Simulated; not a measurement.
All-electron atom: Fm2+ in [Xe] 4f14 5d10 5f12 6s1.5 6p6 7p0.5 (fractional occupations, a model configuration). Calculated with a radial shooting solver on a logarithmic mesh with Libxc functionals: Dirac Kohn-Sham, PBEsol, spin-unpolarised, spherical densities, point nucleus; open shells are shared between the two j in proportion to 2j + 1.

Normalised radial functions P(r) = r R(r) (large component), r in bohr:

r           6p3/2    5f5/2    5f7/2
0.002986   0.0114   0.0000   0.0000
0.004145   0.0197   0.0000   0.0000
0.005709   0.0330   0.0000   0.0000
0.007925   0.0539   0.0001   0.0001
0.01091    0.0832   0.0004   0.0003
0.01515    0.1209   0.0012   0.0009
0.02086    0.1566   0.0034   0.0027
0.02896    0.1707   0.0098   0.0083
0.03988    0.1296   0.0262   0.0229
0.05537    0.0067   0.0663   0.0596
0.07625   -0.1567   0.1475   0.1356
0.1058    -0.2311   0.2892   0.2711
0.1458    -0.0676   0.4587   0.4380
0.2023     0.2434   0.5505   0.5373
0.2809     0.2779   0.3833   0.3907
0.3868    -0.1373  -0.0930  -0.0618
0.537     -0.4752  -0.6911  -0.6498
0.7395    -0.1357  -1.0235  -0.9952
1.027      0.5784  -0.9578  -0.9549
1.414      0.9169  -0.6683  -0.6847
1.962      0.7212  -0.3626  -0.3854
2.703      0.3418  -0.1555  -0.1737
3.752      0.0909  -0.0473  -0.0567
5.167      0.0127  -0.0095  -0.0126
7.172      0.0006  -0.0009  -0.0014
9.877      0.0000  0.0000  -0.0001
13.71      0.0000  0.0000  0.0000

6p3/2: eigenvalue -39.374 eV, 4 radial nodes at r = 0.0561, 0.157, 0.355, 0.788 bohr, <r> = 1.65 bohr, 90 % of the charge inside 2.39 bohr. 5f5/2: eigenvalue -24.216 eV, 1 radial node at r = 0.367 bohr, <r> = 1.08 bohr, 90 % of the charge inside 1.72 bohr. 5f7/2: eigenvalue -22.210 eV, 1 radial node at r = 0.373 bohr, <r> = 1.11 bohr, 90 % of the charge inside 1.79 bohr.

Cost: the run behind this took 0.24 s of wall time on one thread of Arm Neoverse V2. The host was shared with other jobs, which can slow a run.
